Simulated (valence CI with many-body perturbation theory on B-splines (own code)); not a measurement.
Values are calculated unless marked as measured or tabulated.
# From CI to CI+MBPT in Hs⁷⁷⁺

Method: valence CI with perturbative core correlation (CI+MBPT): three valence electrons over a frozen Dirac-Fock core [Ar] 3d10, radial functions for each j: 11 s, 11 p, 9 d, 7 f, 5 g, 2 h, 1 i, with the one-electron correlation potential Σ1, the two-electron term Σ2, the three-electron term Σ3, Breit, model QED; selected CI, second order for the rest (own B-spline code, finite nucleus).

The last digits are not significant, and no measured levels were compared; by estimate large intervals hold to a few tenths of a per cent, small ones and those within an open d or f shell to about a per cent.

Each rung adds one term. CI alone is the Dirac-Coulomb CI over the frozen core; QED comes last and gives the full result, which names the levels. Energies are above (4s^2 4p1/2) J=1/2 on the same rung, in eV.

Levels are named by their leading jj configuration (3d3/2^4 stands for four electrons in 3d with j = 3/2), which in mixed levels can hold well under half, so a name can repeat and another be missing. Letters in brackets count levels of one name in rising energy.

```
                     Level  CI alone    + Σ1    + Σ2    + Σ3  + Breit    Full
        (4s 4p1/2^2) J=1/2     199.5   199.2   199.1   199.1    204.6   199.2
        (4s^2 4p3/2) J=3/2     784.8   785.6   786.0   786.0    777.6   777.6
(4s 4p1/2 4p3/2) J=3/2 [a]     958.4   958.9   959.8   959.9    956.9   951.5
    (4s 4p1/2 4p3/2) J=5/2     974.5   975.1   975.6   975.6    972.3   967.0
(4s 4p1/2 4p3/2) J=3/2 [b]     993.8   994.4   994.3   994.3    990.9   985.8
    (4s 4p1/2 4p3/2) J=1/2     997.2   997.7   997.2   997.2    994.2   988.9
        (4s^2 4d3/2) J=3/2    1080.8  1081.1  1080.3  1080.3   1071.8  1069.9
     (4p1/2^2 4p3/2) J=3/2    1192.5  1192.7  1192.4  1192.5   1194.5  1184.0
        (4s^2 4d5/2) J=5/2    1223.4  1224.0  1223.5  1223.5   1212.6  1211.2
(4s 4p1/2 4d3/2) J=3/2 [a]    1238.3  1238.4  1239.1  1239.1   1235.8  1228.7
    (4s 4p1/2 4d3/2) J=5/2    1254.1  1254.1  1254.5  1254.5   1250.8  1243.8
    (4s 4p1/2 4d3/2) J=1/2    1277.0  1277.1  1276.4  1276.4   1273.1  1266.0
(4s 4p1/2 4d3/2) J=3/2 [b]    1282.0  1282.1  1281.3  1281.3   1278.0  1270.9
(4s 4p1/2 4d5/2) J=5/2 [a]    1398.7  1399.0  1399.1  1399.2   1393.6  1386.8
    (4s 4p1/2 4d5/2) J=7/2    1411.9  1412.2  1412.0  1412.1   1406.0  1399.3
(4s 4p1/2 4d5/2) J=5/2 [b]    1421.5  1421.8  1421.5  1421.5   1415.8  1409.0
    (4s 4p1/2 4d5/2) J=3/2    1423.9  1424.3  1423.7  1423.7   1418.3  1411.5
     (4p1/2^2 4d3/2) J=3/2    1466.6  1466.4  1466.2  1466.2   1468.3  1455.9
        (4s^2 4f5/2) J=5/2    1517.0  1517.5  1517.0  1517.0   1505.0  1503.2
        (4s^2 4f7/2) J=7/2    1565.1  1565.8  1565.3  1565.2   1551.8  1550.1
     (4p1/2^2 4d5/2) J=5/2    1625.0  1625.1  1624.3  1624.4   1624.0  1612.0
(4s 4p1/2 4f5/2) J=5/2 [a]    1690.0  1690.3  1690.3  1690.3   1683.7  1676.5
    (4s 4p1/2 4f5/2) J=7/2    1703.9  1704.2  1703.8  1703.8   1696.8  1689.6
(4s 4p1/2 4f5/2) J=5/2 [b]    1710.8  1711.1  1710.8  1710.7   1704.0  1696.9
    (4s 4p1/2 4f5/2) J=3/2    1711.7  1712.0  1711.5  1711.5   1705.0  1697.8
(4s 4p1/2 4f7/2) J=7/2 [a]    1741.2  1741.6  1741.7  1741.7   1733.6  1726.7
        (4s 4p3/2^2) J=5/2    1752.4  1753.7  1754.6  1754.7   1743.2  1737.9
    (4s 4p1/2 4f7/2) J=9/2    1755.3  1755.7  1755.4  1755.4   1746.8  1739.9
(4s 4p1/2 4f7/2) J=7/2 [b]    1759.2  1759.6  1759.3  1759.2   1751.0  1744.0
    (4s 4p1/2 4f7/2) J=5/2    1761.8  1762.2  1761.7  1761.7   1753.9  1746.8
        (4s 4p3/2^2) J=1/2    1780.5  1781.8  1782.2  1782.2   1770.9  1765.7
```

Problem. How does the ionisation energy move along the ladder, and which term matters most?

Solution. CI alone 6965.8, + Σ1 6968.5, + Σ2 6968.9, + Σ3 6968.8, + Breit 6953.9, + QED 6952.5 eV. The largest step is Breit, -14.9 eV. NIST lists 6950 ± 120 eV (theoretical).

Run time: the calculation behind this took 1.9 min of wall time on one thread of Arm Neoverse V1. The host was shared with other jobs.
